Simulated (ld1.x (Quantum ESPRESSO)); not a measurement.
**An all-electron radial function and its pseudo partner (neptunium (Np))**

Columns: radius, all-electron u(r) and pseudo u(r) of the 6d shell (level -2.26 eV) of neptunium in the configuration [Xe] 4f14 5d10 5f4 6s2 6p6 6d1 7s2 7p0; PBE, scalar-relativistic, TM scheme, ld1.x (Quantum ESPRESSO) 7.5.

| r (bohr) | all-electron | pseudo |
| --- | --- | --- |
| 0.128 | 0.0609 | -0.0005 |
| 0.255 | -0.1661 | -0.0037 |
| 0.382 | -0.0426 | -0.0123 |
| 0.510 | 0.1597 | -0.0284 |
| 0.638 | 0.2576 | -0.0535 |
| 0.765 | 0.2403 | -0.0879 |
| 0.893 | 0.1495 | -0.1319 |
| 1.020 | 0.0274 | -0.1837 |
| 1.148 | -0.1007 | -0.2420 |
| 1.275 | -0.2180 | -0.3030 |
| 1.402 | -0.3190 | -0.3641 |
| 1.530 | -0.4023 | -0.4222 |
| 1.658 | -0.4676 | -0.4741 |
| 1.785 | -0.5162 | -0.5169 |
| 1.912 | -0.5509 | -0.5500 |
| 2.040 | -0.5742 | -0.5734 |
| 2.168 | -0.5879 | -0.5875 |
| 2.295 | -0.5939 | -0.5938 |
| 2.422 | -0.5939 | -0.5939 |
| 2.550 | -0.5893 | -0.5893 |
| 2.678 | -0.5811 | -0.5811 |
| 2.805 | -0.5703 | -0.5703 |
| 2.932 | -0.5576 | -0.5576 |
| 3.060 | -0.5433 | -0.5433 |
| 3.188 | -0.5279 | -0.5279 |
| 3.315 | -0.5120 | -0.5120 |

Question: How many radial nodes do the two functions have?

Answer: The all-electron 6d function has n − l − 1 = 3; the pseudo-wave has 0, since the states of the same l below it are removed with the core.

Question: At about which radius was the pseudo-wave matched?

Answer: 2.55 bohr. The columns agree to 0.0005 from 2.17 bohr on; several derivatives are matched, so the curves merge somewhat inside the radius.

Question: Is the pseudo-wave norm-conserving?

Answer: Yes: the TM scheme keeps the norm inside the radius equal to the all-electron one, which fixes the energy derivative of the logarithmic derivative at the level.

Timing: the run behind this took 2.6 s of wall time on one thread (processor not recorded).
